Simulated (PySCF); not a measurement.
Sm(NC)3 at several levels of theory

Computed with PySCF 2.14.0 (density fitting, no spin-orbit coupling) at the geometry relaxed with PBE0:

```xyz
7
Sm(NC)3 (singlet in the valence; each metal's 4f electrons, 5 of them, lie in its core potential, out of spins and levels)
Sm    0.0000    0.0000    0.0000
N     2.2506    0.0000    0.0000
C     3.4376    0.0000    0.0000
N    -1.1253    1.9490    0.0000
C    -1.7188    2.9771    0.0000
N    -1.1253   -1.9490    0.0000
C    -1.7188   -2.9771    0.0000
```

```tsv
level	basis	state	HOMO (eV)	gap (eV)	charge on Sm1 (e)	population of f-type functions on Sm1 (polarisation alone where 4f lies in the core)	dipole about the centre of mass (D)	largest force component (eV/Å)
PBE0	Sm lcecp-1-SVP with ECP51, N def2-SVP, C def2-SVP	singlet	-8.69	5.21	1.42	0.07	0.00	0.00
PBE	the same	singlet	-7.09	2.79	1.22	0.06	0.00	1.31
PBE0	Sm lcecp-1-TZVP with ECP51, N def2-TZVP, C def2-TZVP	singlet	-8.84	5.35	1.80	0.07	0.00	0.92
```

In the lcecp rows the 4f levels are missing from HOMO and gap, and the state counts the valence alone.

Charges are Mulliken's, which hang on the basis. The relaxation used the grid (50, 194), these runs (75, 302) or, all-electron (x2c bases, spin-free X2C Hamiltonian), (99, 590).

Q: What does TPSS with Sm lcecp-1-SVP with ECP51, N def2-SVP, C def2-SVP give here?

A: state singlet, HOMO (eV) -7.28, gap (eV) 3.26, charge on Sm1 (e) 1.34, population of f-type functions on Sm1 (polarisation alone where 4f lies in the core) 0.06, dipole about the centre of mass (D) 0.00, largest force component (eV/Å) 1.07. Time: 9.6 s on 2 threads of Arm Neoverse V1 (shared host), from an already converged density.

In the first row's basis the gap widens with exact exchange: 2.8 to 3.3 eV for PBE, TPSS (none); 5.2 eV for PBE0 (a fixed share).

A frequency check found unstable modes (1, the lowest at -20 cm⁻¹), so the relaxed geometry is a saddle point, or these are noise. An lcecp potential fixes the number of 4f electrons, so in runs with it no electron can move into or out of that shell.
